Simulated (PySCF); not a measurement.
Results of a calculation; reference values are marked as such.
# Ge2BH6O3

The system: Ge2BH6O3, a small molecule (built as: Ge site whose three back bonds go to GeH3, H, OB(OH)2); neutral, doublet. The structure, one conformer, was relaxed in the gas phase by PBE0-D3(BJ)/def2-SVP. No frequency run checks that it is a minimum.

SMILES: OB(O)[O][GeH][GeH3]

Coordinates in Å:
```
Ge1     0.385   -1.036   -1.329
Ge2     2.085    0.448   -0.387
O3     -1.075   -1.081   -0.262
B4     -1.563   -0.007    0.416
O5     -2.689   -0.113    1.181
O6     -0.914    1.197    0.346
H7      0.796   -2.535   -1.362
H8      3.453   -0.027   -0.924
H9      2.094    0.371    1.151
H10     1.850    1.893   -0.844
H11    -3.043   -1.008    1.148
H12    -1.341    1.870    0.885
```

EPR values by unrestricted B3LYP, IGLO-III on B O, def2-TZVP-core on Ge, pcH-1 on H (-core: s and p functions uncontracted, three tight s functions added).

(1) Predict g and the largest hyperfine couplings. Where does the spin sit?

(2) How do the isotropic couplings move with BHandHLYP?

Results:

(1) g = 1.9936, 2.0040, 2.0229. The spin sits on Ge1 (77 %, bonded to 1 Ge + 1 O + 1 H) by Mulliken populations.
```tsv
atom	isotope	isotropic (MHz)	dipolar, principal values (MHz)
Ge1	73Ge	-214.6	-59.4, 29.3, 30.1
H7	1H	100.8	-7.1, 1.7, 5.4
H9	1H	66.8	-2.3, 0.1, 2.2
Ge2	73Ge	-40.5	-10.9, 4.9, 6.0
O3	17O	-16.4	-25.9, 12.7, 13.3
H8	1H	12.8	-2.4, -0.6, 3.0
```

(2) Ge1 -214.6 to -232.4 MHz, H7 100.8 to 97.5 MHz, H9 66.8 to 64.4 MHz, Ge2 -40.5 to -41.0 MHz.

Hyperfine couplings lack scalar relativity, which matters from Cu on.

Of two timed runs behind this (inputs of 12 atoms), the shorter took 7.4 min of wall time and the longer 7.9 min, on one thread of Arm Neoverse V1. The hosts were shared with other jobs, which can slow a run.
